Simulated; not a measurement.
Reactions of `CO[SiH](F)S[SiH2]Cl`.

Program: an electronic-structure code. Geometries: PBE0-D4/def2-TZVP. ΔE: electronic, gas phase. CCSD(T)/CBS is the MP2 limit (def2-TZVPP, def2-QZVPP) plus CCSD(T) − MP2 in def2-TZVPP, frozen cores. This one scheme is used for every species. Elements past krypton have def2 core potentials. For Ge, Sn outer-core shells are correlated without core-valence functions, which leaves a few kJ/mol of doubt a bond. Scalar relativity is left out up to krypton. Each species was taken in one conformer, which may not be the lowest.

| reaction | HF/CBS(def2) (eV) | CCSD(T)/CBS(def2) (eV) |
| --- | --- | --- |
| `CO[SiH](F)S[SiH2]Cl` + `BNCC` → `BN(CC)[SiH2]Cl` + `CO[SiH](F)S` | 0.16 | 0.22 |
| `CO[SiH](F)S[SiH2]Cl` + `C[SiH2]O[SiH2]Cl` → `CO[SiH](F)O[SiH2]Cl` + `C[SiH2]S[SiH2]Cl` | -0.19 | -0.18 |
| `CO[SiH](F)S[SiH2]Cl` + propane → `CCC[SiH2]Cl` + `CO[SiH](F)S` | 0.69 | 0.72 |
| `CO[SiH](F)S[SiH2]Cl` + H–F → `F[SiH2]Cl` + `CO[SiH](F)S` | -1.06 | -0.69 |
| `CO[SiH](F)S[SiH2]Cl` + H₂O → `CO[SiH](O)F` + `S[SiH2]Cl` | -0.79 | -0.47 |
| `CO[SiH](F)S[SiH2]Cl` + CH₃NH₂ → `CN[SiH](F)OC` + `S[SiH2]Cl` | -0.18 | -0.04 |
| `CO[SiH](F)S[SiH2]Cl` + `[OH][SnH3]` → `Cl[SiH2][O][SnH3]` + `CO[SiH](F)S` | -0.92 | -0.64 |
| `CO[SiH](F)S[SiH2]Cl` + `[OH][GeH3]` → `CO[SiH](F)[O][GeH3]` + `S[SiH2]Cl` | -1.02 | -0.72 |
| `CO[SiH](F)S[SiH2]Cl` + `C[NH][SnH2][OH]` → `C[N](C)[SnH2][OH]` + `O[SiH](F)S[SiH2]Cl` | -0.13 | -0.29 |
| `CO[SiH](F)S[SiH2]Cl` + `CC(N)=O` → `CC(=O)N[SiH2]Cl` + `CO[SiH](F)S` | -0.03 | 0.05 |

Largest T1 diagnostic: 0.014, for `CC(N)=O`.

Wall times of runs on species here (2 to 15 atoms): PBE0-D4/def2-TZVPP single point (25 runs), 0.15 to 8.5 s each on 2 to 4 threads, plus one NVIDIA H100 GPU for 8 of the runs; PBE0-D4/def2-TZVP vibrational analysis (14 runs), 0.8 s to 5.6 min each on 2 to 4 threads, plus one NVIDIA H100 GPU for one of the runs. They ran on various AMD EPYC, Arm Neoverse and Intel Xeon processors (where recorded). Some hosts and some GPUs were shared with other jobs. The program was a development build.
